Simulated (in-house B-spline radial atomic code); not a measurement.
The outermost shell (largest non-relativistic mean radius) with and without relativity; Dirac values are averaged over j. Computed with a B-spline radial code for spherical atoms: non-relativistic Hartree-Fock and Dirac-Hartree-Fock, averages of the configuration (point nuclei without relativity, finite nuclei with it).

For ions that NIST doesn't list, the configuration is carried over from the isoelectronic series.

```
ion           configuration  outermost shell  radius non-relativistic (bohr)  radius Dirac (bohr)  radius change (%)  level non-relativistic (eV)  level Dirac (eV)  spin-orbit splitting (eV)
Ne+            [He] 2s2 2p5               2p                         0.87588              0.87567          -0.024809                      -43.718           -43.703                     0.1277
Ni+                [Ar] 3d9                ?                               ?                    ?                  ?                            ?                 ?                          ?
Ga+           [Ar] 3d10 4s2               4s                          2.3455               2.3104            -1.4967                      -18.723           -19.038                          -
Se+       [Ar] 3d10 4s2 4p3               4p                          2.1406               2.1324           -0.38064                      -20.040           -20.044                    0.44811
Pd+                [Kr] 4d9               4d                           1.426               1.4398             0.9641                      -21.012           -20.625                    0.54706
Cd+           [Kr] 4d10 5s1               5s                          2.8981               2.7773            -4.1713                      -14.921            -15.69                          -
Ba+                [Xe] 6s1               6s                          4.6929                4.539            -3.2785                       -9.082           -9.3925                          -
 W+       [Xe] 4f14 5d4 6s1                ?                               ?                    ?                  ?                            ?                 ?                          ?
Pb+  [Xe] 4f14 5d10 6s2 6p1               6p                          3.1439               3.0383            -3.3584                      -13.209           -13.402                      1.758
Fr+  [Xe] 4f14 5d10 6s2 6p6                ?                               ?                    ?                  ?                            ?                 ?                          ?
No+           [Rn] 5f14 7s1               7s                          4.3361               3.6073            -16.807                       -9.836           -11.919                          -
Sg+       [Rn] 5f14 6d3 7s2               7s                          3.5783               2.8863            -19.339                      -12.412            -16.24                          -
Cn+      [Rn] 5f14 6d10 7s1               7s                          3.2944               2.3741            -27.937                      -13.290           -21.268                          -
```

(1) Fill in the row of Ni+.

(2) Fill in the row of W+.

(3) Fill in the row of Fr+.

Answers

(1) outermost shell: 3d; radius non-relativistic (bohr): 1.0329; radius Dirac (bohr): 1.0384; radius change (%): 0.53507; level non-relativistic (eV): -20.933; level Dirac (eV): -20.752; spin-orbit splitting (eV): 0.28089.

(2) outermost shell: 6s; radius non-relativistic (bohr): 3.434; radius Dirac (bohr): 3.1101; radius change (%): -9.4314; level non-relativistic (eV): -12.678; level Dirac (eV): -14.31.

(3) outermost shell: 6p; radius non-relativistic (bohr): 2.3072; radius Dirac (bohr): 2.2313; radius change (%): -3.287; level non-relativistic (eV): -21.613; level Dirac (eV): -22.146; spin-orbit splitting (eV): 5.2819.

Time and hardware: 26 timed runs behind this needed 0.03 to 3 s of wall time each (median 0.69 s), on one thread (processor not recorded).
